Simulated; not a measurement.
All-electron atom: Bh2+ in [Rn] 5f14 6d4 7s1.

Method: Dirac Kohn-Sham, BP86, spin-unpolarised, spherical densities, finite nucleus; open shells fill j = l - 1/2 first; Fermi nuclear charge, rms radius 5.97 fm (estimated from 0.836 A^(1/3) + 0.57 fm); computed with a radial shooting solver on a logarithmic mesh with Libxc functionals.

Energy parts (hartree):
total: -41795.4575
kinetic: 56867.2658
electron-nucleus: -113095.1468
Hartree: 15076.2671
exchange-correlation: -643.8437

Orbitals (lengths in bohr, moments of r in powers of bohr; <r^-3> diverges for s and p1/2; r(max) is where P^2 peaks; r(90%) holds 90 % of the orbital's charge):
orbital  occ.  eigenvalue (hartree)  r(90%)  <r^-3>    r(max)  small-component weight
1s1/2       2             -6220.910  0.0202       -  0.005945                1.83e-01
2s1/2       2             -1236.744  0.0706       -   0.03779                4.47e-02
2p1/2       2             -1202.262  0.0600       -   0.02538                4.52e-02
2p3/2       4             -893.8285  0.0767   62110   0.03651                3.52e-02
3s1/2       2             -327.2597   0.172       -    0.1081                1.56e-02
3p1/2       2             -310.6566   0.164       -   0.09874                1.57e-02
3p3/2       4             -236.8775   0.195   16510    0.1204                1.27e-02
3d3/2       4             -210.8126   0.173    2980   0.09141                1.26e-02
3d5/2       6             -197.4964   0.181    2063   0.09685                1.20e-02
4s1/2       2             -91.23780   0.357       -    0.2393                6.00e-03
4p1/2       2             -83.25475   0.355       -    0.2338                5.92e-03
4p3/2       4             -62.63344   0.412    4728    0.2739                4.79e-03
4d3/2       4             -50.13962   0.411   827.3    0.2601                4.56e-03
4d5/2       6             -46.65301   0.426   553.5    0.2707                4.32e-03
4f5/2       6             -30.21463   0.412   148.0    0.2230                3.97e-03
4f7/2       8             -29.20964   0.419   135.2    0.2275                3.87e-03
5s1/2       2             -22.83736   0.700       -    0.4804                2.20e-03
5p1/2       2             -19.37556   0.721       -    0.4867                2.09e-03
5p3/2       4             -13.70694   0.839    1291    0.5640                1.64e-03
5d3/2       4              -8.65360   0.917   199.6    0.5882                1.40e-03
5d5/2       6              -7.83252   0.956   130.6    0.6111                1.31e-03
6s1/2       2              -4.20871    1.49       -    0.9783                5.88e-04
6p1/2       2              -3.06585    1.64       -     1.040                4.96e-04
5f5/2       6              -2.04736    1.26   23.07    0.6805                8.56e-04
6p3/2       4              -2.04720    2.01   214.3     1.246                3.34e-04
5f7/2       8              -1.89722    1.30   20.55    0.6946                8.18e-04
7s1/2       1              -0.83129    3.69       -     2.322                9.67e-05
6d3/2       4              -0.82241    2.89   18.12     1.577                1.69e-04
6d5/2       0              -0.75095    3.07   11.08     1.673                1.48e-04

The highest occupied level is 6d3/2 at -22.379 eV. The density falls to 0.001 e/bohr^3 at r = 4.01 bohr. Summed over all electrons, <r^2> = 60.75 bohr^2, which gives a Langevin (diamagnetic) susceptibility term of -48.1 x 10^-6 cm^3/mol. For comparison, the ionisation energy in NIST's Atomic Spectra Database is 26.7 eV (semi-empirical). In exact Kohn-Sham theory the highest level is minus the ionisation energy, but local and semilocal functionals leave it too shallow, through self-interaction and a potential that decays too fast; potentials with the right tail come closer.

Beside tabulated values, note that spin-unpolarised runs miss the spin-polarisation part of the exchange energy of open shells.

Cost: the calculation behind this needed 0.28 s of wall time on one thread (processor not recorded).
